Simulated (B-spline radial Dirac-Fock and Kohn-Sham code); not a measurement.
# The Cd-like isoelectronic sequence (48 electrons), Z = 84 to 93

Level of theory: Dirac-Fock (average of configuration) total-energy differences with a finite nucleus, the Breit interaction including its frequency dependence, and self-energy and vacuum-polarisation corrections; a radial atomic solver. Binding energies in eV, tabulated ground configurations ([Kr] 4d10 4f2 throughout). Correlation energy is missing from these numbers.

```tsv
ion	2s	3d3/2	4d3/2	4d5/2	outermost level	NIST ionisation energy
Po³⁶⁺	18393.7	4240.6	1774.2	1741.8	1481.5 (4f)	1510 ± 70
At³⁷⁺	19007.6	4407.0	1857.0	1822.4	1556.5 (4f)	1590 ± 70
Rn³⁸⁺	?	?	?	?	?	?
Fr³⁹⁺	20278.4	4749.7	2028.1	1988.9	1711.6 (4f)	1740 ± 90
Ra⁴⁰⁺	20936.7	4926.0	2116.5	2074.7	1791.7 (4f)	1820 ± 90
Ac⁴¹⁺	21611.0	5105.7	2206.7	2162.3	1873.6 (4f)	1900 ± 100
Th⁴²⁺	22300.4	5288.6	2298.8	2251.6	1957.1 (4f)	1980 ± 100
Pa⁴³⁺	23007.4	5474.9	2392.7	2342.6	2042.4 (4f)	2060 ± 100
U⁴⁴⁺	23729.4	5664.6	2488.5	2435.4	2129.4 (4f)	2140 ± 110
Np⁴⁵⁺	24471.0	5857.5	2586.1	2529.9	2218.1 (4f)	2230 ± 110
```

Question: Fill in the row of Rn³⁸⁺.

Answer: 2s 19635.3, 3d3/2 4576.7, 4d3/2 1941.6, 4d5/2 1904.8, outermost 1633.2 (4f), NIST 1660 ± 90 eV.

NIST's values are for the lowest levels; a dash marks a value that is missing or belongs to another shell. Their kind here: theoretical. Where a p, d or f shell is open in either ion the computed value averages over both j values and all terms, while the table refers to the lowest levels; that difference holds spin-orbit splitting (largest in heavy or highly charged ions), term energies where several electrons share open shells, and correlation, and it can reach 10 % or more.
